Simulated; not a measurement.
All-electron atom: Fe IV in [Ar] 3d5 (the NIST ground configuration). All-electron calculation, Dirac Kohn-Sham, LDA (Slater exchange, Perdew-Wang correlation), spin-unpolarised, spherical densities, finite nucleus; open shells fill j = l - 1/2 first; Fermi nuclear charge, rms radius 3.7377 fm. Program: a radial shooting solver on a logarithmic mesh with Libxc functionals.

Normalised radial functions P(r) = r R(r) (large component), r in bohr:

| r | 2p1/2 | 3s1/2 |
|---|---|---|
| 0.006377 | 0.0243 | 0.1697 |
| 0.008303 | 0.0386 | 0.2085 |
| 0.01081 | 0.0615 | 0.2519 |
| 0.01419 | 0.0988 | 0.2985 |
| 0.01848 | 0.1554 | 0.3405 |
| 0.02406 | 0.2412 | 0.3706 |
| 0.03133 | 0.3678 | 0.3762 |
| 0.0408 | 0.5474 | 0.3405 |
| 0.05312 | 0.7890 | 0.2457 |
| 0.06917 | 1.0908 | 0.0796 |
| 0.0908 | 1.4398 | -0.1598 |
| 0.1182 | 1.7589 | -0.4181 |
| 0.154 | 1.9710 | -0.6191 |
| 0.2005 | 1.9818 | -0.6498 |
| 0.261 | 1.7404 | -0.4164 |
| 0.3399 | 1.2901 | 0.0790 |
| 0.4426 | 0.7735 | 0.6833 |
| 0.5809 | 0.3454 | 1.1446 |
| 0.7564 | 0.1124 | 1.2274 |
| 0.985 | 0.0240 | 0.9651 |
| 1.283 | 0.0030 | 0.5640 |
| 1.67 | 0.0002 | 0.2379 |
| 2.175 | 0.0000 | 0.0679 |
| 2.832 | 0.0000 | 0.0118 |
| 3.717 | 0.0000 | 0.0010 |
| 4.84 | 0.0000 | 0.0000 |
| 6.302 | 0.0000 | 0.0000 |
| 8.206 | 0.0000 | 0.0000 |

2p1/2: eigenvalue -744.22 eV, 0 radial nodes, <r> = 0.234 bohr, 90 % of the charge inside 0.384 bohr. 3s1/2: eigenvalue -130.64 eV, 2 radial nodes at r = 0.0763, 0.328 bohr, <r> = 0.806 bohr, 90 % of the charge inside 1.21 bohr.

The calculation behind this took 0.12 s of wall time on one thread (processor not recorded).
